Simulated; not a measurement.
`F[SiH2][O][ZnH]` + CH₃NH₂ → `C[NH][ZnH]` + `O[SiH2]F` at 400 K and 1 bar (ligand exchange at a Zn–O bond).

Isolated molecules relaxed with PBE0-D4/def2-TZVP; ΔE leaves out vibrations. CBS: MP2 limit from def2 TZ/QZ plus the TZ coupled-cluster correction, frozen cores. Scalar relativity is left out up to krypton. Each species was taken in one conformer, which may not be the lowest.

```json
{"species": "`F[SiH2][O][ZnH]`", "CCSD(T)/CBS energy (Eh)": "-2244.35972", "H − E (kJ/mol)": "109.5", "S (J/(mol·K))": "369.0"}
{"species": "CH₃NH₂", "CCSD(T)/CBS energy (Eh)": "-95.75281", "H − E (kJ/mol)": "185.4", "S (J/(mol·K))": "256.0"}
{"species": "`C[NH][ZnH]`", "CCSD(T)/CBS energy (Eh)": "-1874.12279", "H − E (kJ/mol)": "180.7", "S (J/(mol·K))": "329.0"}
{"species": "`O[SiH2]F`", "CCSD(T)/CBS energy (Eh)": "-465.96250", "H − E (kJ/mol)": "110.6", "S (J/(mol·K))": "296.9"}
```

H − E and S are ideal-gas, rigid-rotor, harmonic terms from PBE0-D4/def2-TZVP, for one conformer and one mirror image of each species. 1 Eh = 2625.50 kJ/mol, R = 8.31446 J/(mol·K).

Question: By hand: ΔE, ΔH, ΔS and ΔG.

Answer: ΔE = (-1874.12279) + (-465.96250) − (-2244.35972) − (-95.75281) = 0.02724 Eh = 71.5 kJ/mol. Δ(H − E) = 180.7 + 110.6 − 109.5 − 185.4 = -3.6, so ΔH = 67.9 kJ/mol. ΔS = 329.0 + 296.9 − 369.0 − 256.0 = 0.9 J/(mol·K). ΔG = 67.9 − 400 × (0.9)/1000 = 67.5 kJ/mol.

Question: By hand: the equilibrium constant, and the temperature at which ΔG would vanish if ΔH and ΔS stayed fixed.

Answer: log₁₀ K = −ΔG/(RT ln 10) = -8.8. ΔG = 0 at ΔH/ΔS = 75444 K, far beyond where these terms or the molecules hold.

The number of gas molecules stays the same, so ΔS is small and ΔH decides. A doubt of 5 kJ/mol in ΔE shifts log₁₀ K by 0.7 here. Other conformers and mirror images would add mixing entropy, several J/(mol·K) or more a flexible species. Modes under 60 cm⁻¹, often nearly free rotors, make the harmonic entropy too high. These are equilibria of isolated gas molecules and say nothing of rates. Largest T1 diagnostic: 0.015 (customary marks: 0.02 for closed shells, 0.045 for open ones).

Wall times of runs on species here (6 to 8 atoms): PBE0-D4/def2-TZVP relaxation (4 runs), 4.4 to 41 s each; PBE0-D4/def2-TZVP vibrational analysis (4 runs), 25 to 86 s each. They ran on 2 threads of AMD EPYC 9B14 or Intel Xeon Platinum 8581C (where recorded). Some hosts were shared, and the program was a development build.
